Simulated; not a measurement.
Values are calculated unless marked as measured or tabulated.
The tin ion Sn3+, configuration [Ar] 3d10 4s2 4p5 4d10 5s1 5d1 (not the ground configuration).

Code: a radial shooting solver on a logarithmic mesh with Libxc functionals. Model: scalar-relativistic Kohn-Sham, OLYP, spin-polarised, spherical densities, point nucleus; open shells are filled with parallel spins first (spin-orbit coupling, left out, can overturn this in heavy ions).

Energy parts (eV):
total: -167997.972
kinetic: 175410.669
electron-nucleus: -404330.764
Hartree: 65435.847
exchange-correlation: -4513.724

Orbitals (lengths in bohr, moments of r in powers of bohr; <r^-3> diverges for s and p1/2; r(max) is where P^2 peaks):
| orbital | occ. | eigenvalue (eV) | <r^-3> | <r^2> | r(max) | <1/r> |
|---|---|---|---|---|---|---|
| 1s up | 1 | -29057.18 | - | 0.001143 | 0.01878 | 53.08 |
| 1s down | 1 | -29056.82 | - | 0.001143 | 0.01878 | 53.08 |
| 2s up | 1 | -4427.446 | - | 0.01857 | 0.1061 | 12.12 |
| 2s down | 1 | -4427.176 | - | 0.01857 | 0.1061 | 12.12 |
| 2p up | 3 | -3979.858 | 4697 | 0.01466 | 0.08494 | 11.65 |
| 2p down | 3 | -3979.477 | 4697 | 0.01466 | 0.08494 | 11.65 |
| 3s up | 1 | -889.9842 | - | 0.1315 | 0.3075 | 4.305 |
| 3s down | 1 | -889.6245 | - | 0.1314 | 0.3075 | 4.305 |
| 3p up | 3 | -743.6713 | 871.4 | 0.1321 | 0.3008 | 4.099 |
| 3p down | 3 | -743.2580 | 871.4 | 0.1320 | 0.3009 | 4.100 |
| 3d up | 5 | -518.6565 | 120.0 | 0.1171 | 0.2507 | 3.871 |
| 3d down | 5 | -518.2240 | 120.1 | 0.1170 | 0.2507 | 3.871 |
| 4s up | 1 | -176.0740 | - | 0.7447 | 0.7428 | 1.709 |
| 4s down | 1 | -174.5694 | - | 0.7461 | 0.7432 | 1.707 |
| 4p up | 3 | -131.3592 | 161.1 | 0.8695 | 0.7839 | 1.559 |
| 4p down | 2 | -129.9248 | 160.4 | 0.8711 | 0.7847 | 1.557 |
| 4d up | 5 | -65.9180 | 16.04 | 1.265 | 0.8712 | 1.275 |
| 4d down | 5 | -64.5699 | 15.98 | 1.266 | 0.8730 | 1.273 |
| 5s up | 1 | -41.1890 | - | 4.608 | 1.830 | 0.6412 |
| 5s down | 0 | -39.9570 | - | 4.730 | 1.846 | 0.6328 |
| 5d up | 1 | -18.3928 | 1.698 | 11.43 | 2.846 | 0.4014 |

The highest occupied level is 5d up at -18.393 eV. The configuration is held as typed, so some empty levels lie below it. Spin moment in Bohr magnetons: 3. Summed over all electrons, <r^2> = 36.88 bohr^2, which gives a Langevin (diamagnetic) susceptibility term of -29.2 x 10^-6 cm^3/mol.

Run time: the calculation behind this took 0.19 s (wall time) on one thread (processor not recorded).
